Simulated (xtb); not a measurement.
F2Y, charge +1, singlet, from a rough starting geometry (GFN-xTB shapes and energies of metal compounds can be far from the true ones) (the multiplicity is a formal guess).

Here is a job for xtb.
```
$ xtb mol.xyz --gfn 2 --chrg 1 --opt vtight --json

# file mol.xyz
3

Y      0.88317758     0.51271888     0.21553017
F     -0.79388689     0.76750503    -1.17625972
F     -0.06445405    -1.27574782     0.97318121
```

Problem. What is the computed total energy at the end of the optimisation (GFN2-xTB run with xtb)?

Solution. -10.2213 Eh

Problem. What HOMO-LUMO gap does GFN2-xTB give?

Solution. 1.84 eV
